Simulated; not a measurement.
The gradient vanishes at this geometry of GeCF2.

```xyz
4

Ge     0.0000     0.7412    -1.0080
C      0.0000     0.2410     0.9215
F      1.1537    -0.5323     0.0433
F     -1.1537    -0.5323     0.0433
```
Charge 0, spin multiplicity 1.

**Question.** A frequency calculation with B3LYP (VWN5)-D3(BJ)/def2-TZVP, restricted as run follows. What does it show?

**Answer.** First-order saddle, 211i cm⁻¹. Modes (cm⁻¹): 211i, 233, 421, 487, 558, 718. The lowest imaginary mode moves mainly C2, F3, F4. Stepping along it and relaxing lowers the energy by 23.8 kcal/mol: the atoms rearrange to a network that is a trans-bent chain F–C–Ge–F, and the point group is then Cs (minimum). The finite-difference Hessian keeps the D3 coordination weights fixed. At the end point: The multiplicity was held at 1; other spin states were not compared, and one may lie lower.
